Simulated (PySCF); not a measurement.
Choosing a molecule for a target property.

Each SMILES stands for a single optimised conformer of the isolated species (atoms past krypton carry core potentials, spin–orbit coupling is left out); the electronic structure was computed with PySCF and density fitting.

The conformers computed, where there is a choice (atom-mapped SMILES and torsion angles):
- `[CH3:1][C:2]([CH3:3])([CH3:4])[C@@H:5]1[CH2:6][C@@H:7]1[F:8]`: C1–C2–C5–C6 21°
- `[CH3:1][C:2]#[C:3]/[CH:4]=[CH:5]/[O:6][SiH3:7]`: C4–C5–O6–Si7 -1°
- `[CH3:1][O:2][C:3]1=[CH:4][CH:5]=[CH:6][SiH2:7]1`: C1–O2–C3–C4 0°
- `[CH:1]#[C:2][CH2:3][N:4]([CH3:5])[C:6]([CH3:7])=[S:8]`: C2–C3–N4–C5 58°, C3–N4–C6–C7 179°
- `[CH3:1][CH:2]([CH3:3])[c:4]1[cH:5][cH:6][s:7][n:8]1`: C1–C2–C4–C5 -63°
- `[CH3:1][O:2][C:3]1=[CH:4][SiH2:5][CH:6]=[CH:7]1`: C1–O2–C3–C4 0°
- `[CH:1]#[C:2][CH2:3][C:4](=[O:5])[NH:6][C@H:7]([CH3:8])[CH:9]=[CH2:10]`: C2–C3–C4–O5 -175°, C3–C4–N6–C7 179°, C4–N6–C7–C8 -104°, N6–C7–C9–C10 126°
- `[CH3:1][C@@H:2]([Br:3])[C@@H:4]([CH:5]=[O:6])[C:7]([Cl:8])([Cl:9])[Cl:10]`: C1–C2–C4–C5 -51°, C2–C4–C5–O6 130°, C2–C4–C7–Cl8 -70°
- `[CH3:1][CH2:2][C@@H:3]([CH3:4])[n:5]1[n:6][cH:7][c:8]([F:9])[n:10]1`: C1–C2–C3–C4 177°, C2–C3–N5–N6 121°

Task: Wanted: static isotropic polarisability above 100 au (wB97X-D/def2-SVPD) and HOMO–LUMO gap below 10 eV (wB97X-D/def2-SVPD), at PBE0-D3(BJ)/def2-SVP geometries. Which candidate meets both?
A. `CC#C/C=C/O[SiH3]`
B. `C#CCN(C)C(C)=S`
C. `[I][Be][I]`
D. `COC1=CC=C[SiH2]1`
E. `CC(C)(C)[C@@H]1C[C@@H]1F`

Result: B. Computed values:
```csv
species,static isotropic polarisability,HOMO–LUMO gap
CC(C)(C)[C@@H]1C[C@@H]1F,82.6 au,12.05 eV
[I][Be][I],86.8 au,10.30 eV
COC1=CC=C[SiH2]1,89.0 au,8.39 eV
CC#C/C=C/O[SiH3],98.1 au,9.34 eV
C#CCN(C)C(C)=S,104.0 au,8.65 eV
```

Task: Wanted: lowest triplet excitation (Tamm–Dancoff) below 4 eV (TDA PBE0/def2-SVPD) and smallest rotational constant above 0.9 GHz (PBE0-D3(BJ)/def2-SVP), at PBE0-D3(BJ)/def2-SVP geometries. Which candidate meets both?
A. `COC1=C[SiH2]C=C1`
B. `C[C@@H](Br)[C@@H](C=O)C(Cl)(Cl)Cl`
C. `CC(C)c1ccsn1`
D. `C#CCC(=O)N[C@H](C)C=C`
E. `Fc1cnn(n1)[C@@H](CC)C`

Result: A. Computed values:
```csv
species,lowest triplet excitation (Tamm–Dancoff),smallest rotational constant
COC1=C[SiH2]C=C1,2.83 eV,1.192 GHz
C[C@@H](Br)[C@@H](C=O)C(Cl)(Cl)Cl,3.53 eV,0.349 GHz
CC(C)c1ccsn1,4.16 eV,1.030 GHz
C#CCC(=O)N[C@H](C)C=C,4.35 eV,0.645 GHz
Fc1cnn(n1)[C@@H](CC)C,4.70 eV,0.831 GHz
```

Wall time of the runs: PBE0-D3(BJ)/def2-SVP geometry optimisation (5 runs, 15 to 21 atoms), 63 s to 3.3 min each; TDDFT wB97X-D/def2-SVPD (5 runs, 3 to 21 atoms), 8.8 s to 3.2 min each; TDDFT PBE0/def2-SVPD (5 runs, 15 to 21 atoms), 67 s to 9 min each. They ran on one thread of various AMD EPYC, Arm Neoverse and Intel Xeon processors (where recorded). The times give a sense of scale, and aren't a controlled comparison. Some hosts were shared, so the times are rough.
